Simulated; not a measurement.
The numbers below are computed, except where a source is named.
Mg2+, 10 electrons, occupied as [Ne].

Code: a radial shooting solver on a logarithmic mesh with Libxc functionals. Model: Dirac Kohn-Sham, PBE, spin-unpolarised, spherical densities, finite nucleus; Fermi nuclear charge, rms radius 3.057 fm.

Energy parts (hartree):
total: -199.43518
kinetic: 199.74972
electron-nucleus: -471.14330
Hartree: 87.91317
exchange-correlation: -15.95477

Orbitals (lengths in bohr, moments of r in powers of bohr):
1s1/2: occ. 2; eigenvalue (hartree) -47.04429; <r^2> 0.02299
2s1/2: occ. 2; eigenvalue (hartree) -3.67357; <r^2> 0.5808
2p1/2: occ. 2; eigenvalue (hartree) -2.45831; <r^2> 0.5958
2p3/2: occ. 4; eigenvalue (hartree) -2.44762; <r^2> 0.5995

The highest occupied level is 2p3/2 at -66.603 eV. The density falls to 0.001 e/bohr^3 at r = 2.21 bohr. Summed over all electrons, <r^2> = 4.797 bohr^2, which gives a Langevin (diamagnetic) susceptibility term of -3.8 x 10^-6 cm^3/mol. For comparison, the ionisation energy in NIST's Atomic Spectra Database is 80.144 eV (measured). In exact Kohn-Sham theory the highest level is minus the ionisation energy, but local and semilocal functionals leave it too shallow, through self-interaction and a potential that decays too fast; potentials with the right tail come closer. The electron density at the nucleus is 1158 e/bohr^3.

The calculation behind this took 0.06 s of wall time on one thread (processor not recorded).
